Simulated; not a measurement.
Reactions of `F[SiH](Cl)Cl`.

Isolated molecules relaxed with PBE0-D4/def2-TZVP; ΔE leaves out vibrations. CCSD(T)/CBS is the MP2 limit (def2-TZVPP, def2-QZVPP) plus CCSD(T) − MP2 in def2-TZVPP, frozen cores. This one scheme is used for every species, atoms too. Functionals use def2-TZVPP. Open shells (•) are unrestricted, without spin–orbit coupling. Spin–orbit coupling would lower the free atoms: a little for Cl, F, Si. Bonds to Ge, Se are less sure, by a few kJ/mol each and by 10 to 20 or more in all where they break to atoms, as the def2 sets lack core-valence functions. Scalar relativity is left out up to krypton. Each species was taken in one conformer, which may not be the lowest.

```json
{"reaction": "`F[SiH](Cl)Cl` + `[NH2][GeH2][Cl]` → `[Cl][GeH2][NH][SiH](Cl)Cl` + H–F", "ωB97M-V (kJ/mol)": "73", "CCSD(T)/CBS(def2) (kJ/mol)": "66"}
{"reaction": "`F[SiH](Cl)Cl` + `C[Si](F)(F)C#N` → `N#C[SiH](F)Cl` + `C[Si](F)(F)Cl`", "ωB97M-V (kJ/mol)": "2", "CCSD(T)/CBS(def2) (kJ/mol)": "2"}
{"reaction": "`F[SiH](Cl)Cl` → `Cl[Si]Cl` + H–F", "ωB97M-V (kJ/mol)": "282", "CCSD(T)/CBS(def2) (kJ/mol)": "288"}
{"reaction": "`F[SiH](Cl)Cl` → Cl₂ + `F[SiH]`", "ωB97M-V (kJ/mol)": "574", "CCSD(T)/CBS(def2) (kJ/mol)": "582"}
{"reaction": "`F[SiH](Cl)Cl` + `O[SiH2]S` → `O[SiH2]S[SiH](Cl)Cl` + H–F", "ωB97M-V (kJ/mol)": "75", "CCSD(T)/CBS(def2) (kJ/mol)": "69"}
{"reaction": "`F[SiH](Cl)Cl` + `C=C[SiH2]S` → `C=C[SiH2]S[SiH](Cl)Cl` + H–F", "ωB97M-V (kJ/mol)": "74", "CCSD(T)/CBS(def2) (kJ/mol)": "69"}
{"reaction": "`F[SiH](Cl)Cl` + `N[SiH](F)F` → `F[SiH](F)N[SiH](Cl)Cl` + H–F", "ωB97M-V (kJ/mol)": "75", "CCSD(T)/CBS(def2) (kJ/mol)": "70"}
{"reaction": "`F[SiH](Cl)Cl` → 2 Cl• + F• + H• + Si•", "ωB97M-V (kJ/mol)": "1752", "CCSD(T)/CBS(def2) (kJ/mol)": "1751"}
{"reaction": "`F[SiH](Cl)Cl` + `[NH2][GeH2][Cl]` → `F[SiH](Cl)[NH][GeH2][Cl]` + HCl", "ωB97M-V (kJ/mol)": "22", "CCSD(T)/CBS(def2) (kJ/mol)": "19"}
{"reaction": "`F[SiH](Cl)Cl` + `C[SeH]` → `C[Se][SiH](F)Cl` + HCl", "ωB97M-V (kJ/mol)": "40", "CCSD(T)/CBS(def2) (kJ/mol)": "35"}
```

Largest T1 diagnostic: 0.015, for `F[SiH]`.

Wall-clock times of runs on species here (2 to 13 atoms): PBE0-D4/def2-TZVPP single point (20 runs), 0.15 to 7 s each on 2 to 4 threads, plus one NVIDIA H100 GPU for 5 of the runs; B97M-V/def2-TZVPP single point (15 runs), 0.45 to 19 s each on 2 to 4 threads; MP2/def2-QZVPP single point (14 runs), 3.2 to 44 s each on 2 to 4 threads, plus one NVIDIA H100 GPU for 5 of the runs; PBE0-D4/def2-TZVP vibrational analysis (15 runs), 1.2 s to 5.1 min each on 2 to 4 threads. They ran on various AMD EPYC, Arm Neoverse and Intel Xeon processors (where recorded). Some hosts and some GPUs were shared with other jobs. The program was a development build.
